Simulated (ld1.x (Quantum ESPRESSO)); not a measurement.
# Building the TM potential for actinium (Ac) (BP86, fully relativistic).

| Quantity | Value |
| --- | --- |
| Element | actinium |
| Generator | ld1.x (Quantum ESPRESSO) 7.5 |
| Type | norm-conserving Troullier–Martins (Kleinman–Bylander form) |
| Functional | BP86 |
| Relativity | fully relativistic |
| Frozen core | [Xe] 4f14 5d10 |
| Valence charge | 11 |
| Reference configuration | 6s2 6p6 6d1 7s2 7p0 |
| Partial waves | 6s (bound): rc 2.40 bohr; 6p (bound): rc 3.05 bohr; 5f channel at 0.1 Ry: rc 2.65 bohr; 6d (bound): rc 3.20 bohr |
| Local potential | the d channel |
| Core correction | Bessel-smoothed model core inside 1.40 bohr |

Open shells are filled in proportion to 2j + 1 (rel_dist='average').

Occupied shells without a wave of their own: 7s. They enter only through the test configuration that unscreens the potential, and ld1.x also counts them in the model core charge.

Task: Does the generator finish with these settings?

Result: Yes, a potential is produced.

Task: Estimate the cutoffs (Ry, on a coarse ladder) from which the occupation-weighted sum of valence levels, in a spherical-Bessel basis at the reference potential, stays within 10 and 1 mRy of its value at 400 Ry.

Result: 21 Ry and 35 Ry.

Task: What does a ghost test show?

Result: No extra level below or beside the all-electron valence levels (s, p1/2, p3/2, f5/2, f7/2, d3/2, d5/2 tested).

Task: Which valence shell sets the plane-wave cutoff?

Result: 6s: its level needs 30 Ry to come within 1 mRy, against 15 Ry for 6p.

Task: Tests: 6s2 6p6 6d1 7s1 7p0; 6s2 6p6 6d1 7s0 7p0; 6s2 6p6 6d0 7s0 7p0; 6s2 6p6 6d1 7s0 7p2; 6s2 6p6 6d1.5 7s1.5 7p0; 6s2 6p6 6d0 7s2 7p1; 6s2 6p6 6d2 7s0 7p0. Which has the largest error in its energy relative to the reference configuration, and how large is it?

Result: 6s2 6p6 6d0 7s0 7p0, with -4416 meV (all-electron minus pseudo) on +34.90 eV.

ld1.x takes every shell without a wave as core, so the model core holds the 7s electrons as well and exchange and correlation see them twice. This cancels in the reference configuration, but the file is broken for other ones, and its errors say nothing about a proper core correction.

Run time: the calculation behind this took 3.7 s on one thread (processor not recorded).
